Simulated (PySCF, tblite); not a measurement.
Species: C6H9Al.
SMILES with atom numbers: `[CH2:1]=[CH:2][C:3]#[C:4][AlH:5][CH2:6][CH3:7]` (hydrogens: H8, H9 on C1; H10 on C2; H11 on Al5; H12, H13 on C6; H14, H15, H16 on C7)

Structure used (GFN2-xTB), in Å, numbered top down from 1:
```xyz
16
C6H9Al angstrom
C      4.4529    0.2420    0.1443
C      3.5909   -0.7627    0.2717
C      2.2045   -0.5795    0.4529
C      1.0005   -0.4359    0.6058
Al    -0.9012   -0.1889    0.9075
C     -2.3227    0.2839   -0.4270
C     -3.6577    0.3595    0.3391
H      5.5068    0.0681    0.0080
H      4.1288    1.2693    0.1720
H      3.9263   -1.7935    0.2409
H     -1.4049   -0.3755    2.3615
H     -2.1462    1.2426   -0.9366
H     -2.4172   -0.4492   -1.2415
H     -3.8714   -0.5929    0.8282
H     -3.6069    1.1210    1.1193
H     -4.4900    0.6006   -0.3225
```

Jobs on this species (16 atoms, 58 electrons) with PySCF (density fitting) and tblite. Hardware of each: Arm Neoverse V1, one thread, no GPU, shared host. Times come from a shared host and carry two figures at best.

```
level and settings                                                                        work  basis functions  SCF cycles  wall time
     PBE0/pcSseg-1  shieldings, charges and field gradients, density and orbital grids written              171           ?          ?
           GFN2-xTB                                                           L-BFGS relaxation                –           –          –
           GFN2-xTB                                               Hessian by finite differences                –           –          –
```

Problem. Fill in the missing figures.

Solution. 
- PBE0/pcSseg-1; shieldings, charges and field gradients, density and orbital grids written: 31 s, 14 SCF cycles
